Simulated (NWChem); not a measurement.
```
         SMILES  formula  geometry optimised at
-  ------------  -------  ---------------------
A           FSF      SF2          PBE0/def2-SVP
B  [O]=[Zr]=[O]     ZrO2          PBE0/def2-SVP
C    [F][Ba][F]     BaF2          PBE0/def2-SVP
D    [F][Ca][F]     CaF2          PBE0/def2-SVP
```

**Question.** Rank by lowest singlet excitation energy, lowest first, as NWChem gives it at PBE/def2-SVPD, TDA; def2 core potentials past Kr.

**Answer.** B (1.87 eV), A (3.30 eV), C (4.57 eV), D (4.86 eV)
